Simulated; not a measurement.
Reactions of C3H6ClN (`CN=C(C)Cl`).

Calculated with an electronic-structure code (gas phase, PBE0-D4/def2-TZVP geometries, no zero-point term in ΔE). CCSD(T)/CBS is the MP2 limit (def2-TZVPP, def2-QZVPP) plus CCSD(T) − MP2 in def2-TZVPP, frozen cores. This one scheme is used for every species, atoms too. Double bonds are as drawn, so ΔE can hold a change between cis and trans. Functionals use def2-TZVPP. Open shells (•) are unrestricted, without spin–orbit coupling. Spin–orbit coupling would lower the free atoms: a little for C, Cl. For Ga outer-core shells are correlated without core-valence functions, so the limit isn't a true one: a few kJ/mol of doubt a bond, and 10 to 20 or more in all where bonds break to atoms. Scalar relativity is left out up to krypton. Each species was taken in one conformer, which may not be the lowest.

| reaction | ωB97M-V (kcal/mol) | PBE0-D4 (kcal/mol) | MP2/CBS(def2) (kcal/mol) |
| --- | --- | --- | --- |
| `C/N=C(/C)Cl` + H₂S → `C/N=C(\C)S` + HCl | 1.4 | 1.6 | 0.9 |
| `C/N=C(/C)Cl` → `CC(=N)CCl` | 0.0 | 1.8 | 0.9 |
| `C/N=C(/C)Cl` + `N[SiH3]` → `CN[SiH3]` + `C/N=C/Cl` | 18.0 | 18.4 | 20.2 |
| `C/N=C(/C)Cl` + `C[NH][AlH2]` → `CC1=[N+](C)[AlH2-][N]1C` + HCl | -29.2 | -30.3 | -28.7 |
| `C/N=C(/C)Cl` + `BN[SiH2]O` → `BN[SiH2]OC` + `C/N=C/Cl` | 22.2 | 23.1 | 25.6 |
| `C/N=C(/C)Cl` → `[CH2]` (triplet) + `CC(=N)Cl` | 99.8 | 99.5 | 102.9 |
| `C/N=C(/C)Cl` + H–F → `C/N=C(/F)Cl` + CH₄ | 7.1 | 8.1 | 13.4 |
| `C/N=C(/C)Cl` + H₂ → `C/N=C/Cl` + CH₄ | -8.0 | -7.2 | -5.6 |
| `C/N=C(/C)Cl` + `C[NH][GaH2]` → `C[N](C)[GaH2]` + `CC(=N)Cl` | 1.5 | 2.1 | 2.0 |
| `C/N=C(/C)Cl` → 3 C• + Cl• + 6 H• + N• | 1021.2 | 1028.0 | 1033.5 |

(1) Give the CCSD(T)/CBS values in the same order. (Best estimate.)

Largest T1 diagnostic: 0.015, for `C[N](C)[GaH2]`.

Results:

(1) The calculation gave: 1.2, -0.2, 18.7, -28.6, 23.4, 99.5, 11.5, -7.3, 1.6, 1015.1 kcal/mol.

Wall times of runs on species here (2 to 18 atoms): PBE0-D4/def2-TZVPP single point (20 runs), 0.05 to 20 s each on 2 to 4 threads, plus one NVIDIA H100 GPU for one of the runs; PBE0-D4/def2-TZVP vibrational analysis (15 runs), 0.15 s to 3.1 min each on 2 to 4 threads. They ran on various AMD EPYC and Arm Neoverse processors (where recorded). Some hosts and some GPUs were shared, and the program was a development build.
